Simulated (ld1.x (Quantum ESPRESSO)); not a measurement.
## Logarithmic derivatives: Mn, ultrasoft

* Element: manganese (Mn)
* Generator: ld1.x (Quantum ESPRESSO) 7.5
* Type: ultrasoft
* Functional: LDA (PZ)
* Relativity: fully relativistic
* Frozen core: [Ar]
* Valence charge: 7
* Reference configuration: 3d5 4s1.5 4p0 (charge +0.5)
* Partial waves: 4s (bound): rcut 2.15, rcutus 2.55 bohr; 4s channel at -0.25 Ry: rcut 2.15, rcutus 2.55 bohr; 4p (bound, empty): rcut 2.35, rcutus 2.85 bohr; 4p channel at 1.95 Ry: rcut 2.35, rcutus 2.85 bohr; 3d (bound): rcut 1.75, rcutus 2.10 bohr; 3d channel at 0.5 Ry: rcut 1.75, rcutus 2.10 bohr
* Local potential: all-electron potential smoothed inside 2.80 bohr (lloc = -1)
* Core correction: none
* Augmentation charge: PSQ, inside the norm-conserving radii

Open shells are filled in proportion to 2j + 1 (rel_dist='average').

The phase is arctan(r·u′/u) with u = r·R(r), unwrapped; energies in Ry, scanned from -3 to 5 Ry. A pole is an energy at which the radial function vanishes at the test radius. The pseudo phase is shifted by a multiple of π to meet the all-electron one at the reference energy, and phase errors are pseudo minus all-electron; the curves can meet again beyond the range given. Levels narrower than the energy grid can be missing from the lists of poles.

Q: For each channel, where are the poles, and over which energies does the pseudopotential scatter like the atom?

A:

| channel | radius (bohr) | reference energy (Ry) | poles, all-electron | poles, pseudo | unbroken range about the reference energy with phases within 0.05 rad | phase error 1 Ry above the reference energy (rad) |
| --- | --- | --- | --- | --- | --- | --- |
| s | 3.12 | -0.63 | 0.30 | 0.30, 4.31 | below 2.2 | -0.000 |
| p1/2 | 3.12 | -0.32 | 1.05 | 1.05 | below 3.2 | -0.000 |
| p3/2 | 3.12 | -0.31 | 1.08 | 1.08 | below 3.2 | -0.000 |
| d3/2 | 3.12 | -0.81 | -0.75, 2.45 | -0.75, 2.48 | below 4.0 | +0.000 |
| d5/2 | 3.12 | -0.80 | -0.74, 2.46 | -0.74, 2.49 | below 4.0 | +0.000 |

Phases in the p1/2 channel:

```
E (Ry)  all-electron  pseudo
 -3.00         1.363   1.362
 -2.76         1.351   1.350
 -2.52         1.337   1.337
 -2.28         1.321   1.320
 -2.04         1.300   1.299
 -1.80         1.274   1.273
 -1.56         1.239   1.238
 -1.32         1.190   1.189
 -1.08         1.115   1.115
 -0.84         0.988   0.988
 -0.60         0.732   0.732
 -0.36         0.136   0.136
 -0.12        -0.705  -0.705
  0.12        -1.150  -1.150
  0.36        -1.348  -1.348
  0.60        -1.456  -1.456
  0.84        -1.525  -1.526
  1.08        -1.577  -1.577
  1.32        -1.619  -1.619
  1.56        -1.657  -1.657
  1.80        -1.695  -1.695
  2.04        -1.737  -1.737
  2.28        -1.787  -1.787
  2.52        -1.854  -1.855
  2.76        -1.954  -1.958
  3.00        -2.128  -2.143
  3.24        -2.494  -2.555
  3.48        -3.240  -3.386
  3.72        -3.922  -4.031
  3.96        -4.239  -4.309
  4.20        -4.392  -4.445
  4.44        -4.480  -4.525
  4.68        -4.538  -4.580
  4.92        -4.579  -4.620
```

Run time: the run behind this took 2.8 s of wall time on one thread (processor not recorded).
